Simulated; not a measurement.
Mo(CH)(OtBu)3 (C₁₃H₂₈MoO₃), relaxed as a singlet with RKS PBE-D4/def2-SVP, starting from the GFN2-xTB geometry. Force threshold 0.03 eV/Å.

In the def2 sets Mo takes a core potential; there is no spin–orbit coupling. The restricted singlet is unstable towards broken spin symmetry in Hartree–Fock (as tested in another run); at PBE-D4/def2-SVP this wasn't settled.

Start:

```xyz
45

Mo   -0.0157   -0.0047    0.0655
C    -0.1354    0.3065   -1.7186
H    -0.2111    0.4959   -2.7800
O    -1.7100   -0.3169    0.7060
C    -3.0592   -0.4019    0.3746
C    -3.2321   -1.5066   -0.6794
C    -3.8659   -0.7426    1.6405
C    -3.5067    0.9551   -0.1912
H    -4.2701   -1.5971   -0.9881
H    -2.6071   -1.2612   -1.5396
H    -2.8956   -2.4584   -0.2657
H    -3.5305   -1.6954    2.0470
H    -4.9264   -0.8087    1.4127
H    -3.7125    0.0280    2.3943
H    -2.8794    1.1927   -1.0520
H    -3.3654    1.7281    0.5658
H    -4.5519    0.9320   -0.4882
O     0.7111    1.4904    0.8537
C     1.2701    2.7436    0.6184
C     0.2574    3.5966   -0.1603
C     1.5973    3.4078    1.9678
C     2.5536    2.5485   -0.2049
H     0.6610    4.5810   -0.3816
H     0.0110    3.0773   -1.0870
H    -0.6540    3.7046    0.4293
H     0.6865    3.5149    2.5550
H     2.0375    4.3896    1.8149
H     2.2977    2.7884    2.5258
H     2.2940    2.0206   -1.1250
H     3.2583    1.9372    0.3612
H     3.0184    3.5019   -0.4422
O     1.0670   -1.4738    0.3065
C     1.8229   -2.4510   -0.3360
C     0.8879   -3.2740   -1.2363
C     2.9044   -1.7570   -1.1786
C     2.4744   -3.3566    0.7245
H     1.4374   -4.0383   -1.7796
H     0.1206   -3.7500   -0.6241
H     0.4013   -2.5947   -1.9384
H     2.4122   -1.0849   -1.8830
H     3.5081   -2.4823   -1.7176
H     3.5491   -1.1661   -0.5265
H     1.7034   -3.8227    1.3359
H     3.1170   -2.7624    1.3723
H     3.0694   -4.1335    0.2520
```

(1) Estimate the energy that the relaxation releases and the steps that it takes.

(2) Does the start keep its bonding?

(3) Predict the relaxed structure.

Answers

(1) 11.7 kcal/mol, in 6 steps; 40 s on 2 threads of AMD EPYC 7R13 on a shared host and a share (18 GiB) of an NVIDIA H100 80GB HBM3. No frequencies were taken in this run, so the end may be a saddle point.

(2) By distances, no bond broke or formed. The bond that changes most is Mo1–C2, from 1.82 to 1.75 Å (atoms count from 1).

(3) 
```xyz
45

Mo    0.002   -0.044    0.291
C    -0.114    0.250   -1.427
H    -0.187    0.436   -2.512
O    -1.748   -0.359    0.909
C    -3.088   -0.409    0.373
C    -3.152   -1.503   -0.699
C    -3.996   -0.745    1.564
C    -3.432    0.964   -0.217
H    -4.174   -1.590   -1.118
H    -2.449   -1.267   -1.523
H    -2.865   -2.483   -0.266
H    -3.706   -1.719    2.006
H    -5.058   -0.804    1.247
H    -3.905    0.032    2.349
H    -2.729    1.211   -1.038
H    -3.350    1.750    0.562
H    -4.466    0.977   -0.619
O     0.755    1.502    1.057
C     1.285    2.774    0.624
C     0.195    3.535   -0.138
C     1.682    3.514    1.909
C     2.506    2.514   -0.267
H     0.564    4.527   -0.472
H    -0.121    2.956   -1.029
H    -0.692    3.691    0.509
H     0.797    3.655    2.560
H     2.110    4.510    1.675
H     2.437    2.930    2.472
H     2.205    1.939   -1.165
H     3.267    1.927    0.286
H     2.970    3.466   -0.595
O     1.111   -1.549    0.508
C     1.841   -2.478   -0.323
C     0.845   -3.213   -1.229
C     2.870   -1.698   -1.150
C     2.529   -3.447    0.646
H     1.363   -3.957   -1.868
H     0.087   -3.743   -0.618
H     0.322   -2.487   -1.884
H     2.354   -0.968   -1.806
H     3.471   -2.381   -1.784
H     3.559   -1.142   -0.483
H     1.775   -3.971    1.267
H     3.211   -2.895    1.323
H     3.119   -4.207    0.094
```
Bond lengths: 9 × C–C 1.53 Å; 3 × C–O 1.44 Å; 3 × Mo–O 1.88 Å; 1 × C–Mo 1.75 Å; 28 × C–H 1.10 to 1.11 Å.
